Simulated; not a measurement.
`[CH3][Mo](=[NH])(=[NH])[Cl]`. Total charge 0; spin multiplicity 1. Mo: def2 effective core potential. The geometry is a stationary point of PBE0-D4/def2-TZVP. It is one conformer, not always the lowest.

```xyz
10

C     0.186    1.367   -0.645
Mo   -0.139   -0.646   -0.137
N     1.312   -1.102    0.661
N    -1.441   -0.576    0.982
Cl   -0.602   -1.965   -1.942
H     0.408    1.995    0.218
H     1.030    1.399   -1.340
H    -0.721    1.734   -1.134
H     1.832   -1.456    1.453
H    -1.865   -0.750    1.884
```

**Question.** What is the dipole moment at PBE/def2-TZVPP? (Estimate.)

**Answer.** Computed: 2.59 D, with components (0.44, 0.81, 2.42) D in this frame, pointing from negative to positive charge.

**Question.** And with r2SCAN, B3LYP, ωB97M-V? (An estimate is asked.)

**Answer.** The program gave: r2SCAN 2.66 D, B3LYP 2.66 D, ωB97M-V 2.75 D.

**Question.** Give the Mulliken charges with PBE, r2SCAN, B3LYP in def2-TZVPP. (An estimate is asked.)

**Answer.** The calculation gave: 
```tsv
atom	PBE	r2SCAN	B3LYP
C1	-0.46	-0.37	-0.46
Mo2	1.14	1.28	1.28
N3	-0.54	-0.59	-0.58
N4	-0.54	-0.59	-0.58
Cl5	-0.33	-0.36	-0.36
H6	0.12	0.09	0.11
H7	0.12	0.09	0.12
H8	0.12	0.09	0.12
H9	0.19	0.18	0.17
H10	0.19	0.18	0.17
```

B3LYP here is the variant with VWN-RPA as its local correlation; programs differ in this.

Wall-clock times of runs on this molecule (10 atoms): PBE0-D4/def2-TZVPP single point, 2 s; B97M-V/def2-TZVPP single point, 5 s; wB97M-V/def2-TZVPP single point, 7 s; PBE0-D4/def2-TZVP relaxation, 16 s; PBE0-D4/def2-TZVP vibrational analysis, 87 s. They ran on 4 threads of Intel Xeon 6975P-C. The hosts were shared with other jobs. The program was a development build.
